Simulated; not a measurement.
One change: `O=C=[N][Sn]([F])([F])[F]` becomes `[OH][Sn]([F])([F])[F]`.

PBE0-D4/def2-TZVP geometries, multiplicity 1. Each molecule was computed in one conformer, which needn't be the lowest.

Elements past krypton have def2 core potentials.

```tsv
property	`O=C=[N][Sn]([F])([F])[F]`
HOMO energy (PBE/def2-TZVPP) / eV	-8.36
HOMO energy (PBE0/def2-TZVPP) / eV	-9.86
HOMO energy (B3LYP/def2-TZVPP) / eV	-9.60
HOMO–LUMO gap (PBE/def2-TZVPP) / eV	4.19
LUMO energy (PBE/def2-TZVPP) / eV	-4.16
LUMO energy (ωB97M-V/def2-TZVPP) / eV	-1.00
```

(1) Give the same properties after the change, and the shifts. (An estimate is asked.)

Results:

(1) The calculation gave: 
| property | `[OH][Sn]([F])([F])[F]` | shift |
| --- | --- | --- |
| HOMO energy (PBE/def2-TZVPP) / eV | -8.62 | -0.26 |
| HOMO energy (PBE0/def2-TZVPP) / eV | -10.48 | -0.62 |
| HOMO energy (B3LYP/def2-TZVPP) / eV | -10.19 | -0.59 |
| HOMO–LUMO gap (PBE/def2-TZVPP) / eV | 4.60 | 0.41 |
| LUMO energy (PBE/def2-TZVPP) / eV | -4.02 | 0.14 |
| LUMO energy (ωB97M-V/def2-TZVPP) / eV | -0.89 | 0.11 |

With PBE0 the HOMO falls by 0.62 eV and the LUMO rises by 0.16 eV, so the gap widens by about 0.78 eV. PBE moves the HOMO by -0.26 eV and ωB97M-V by -0.86 eV.

B3LYP here is the variant with VWN-RPA as its local correlation; programs differ in this.

Wall times of runs on species here (6 to 7 atoms): PBE0-D4/def2-TZVPP single point (2 runs), 1.8 to 2.8 s each; B97M-V/def2-TZVPP single point (2 runs), 4.8 to 7.5 s each; PBE0-D4/def2-TZVP relaxation (2 runs), 32 to 41 s each; PBE0-D4/def2-TZVP vibrational analysis (2 runs), 60 s to 2.2 min each. They ran on 4 threads of Arm Neoverse V1 or Arm Neoverse V2. The hosts were shared, and the program was a development build.
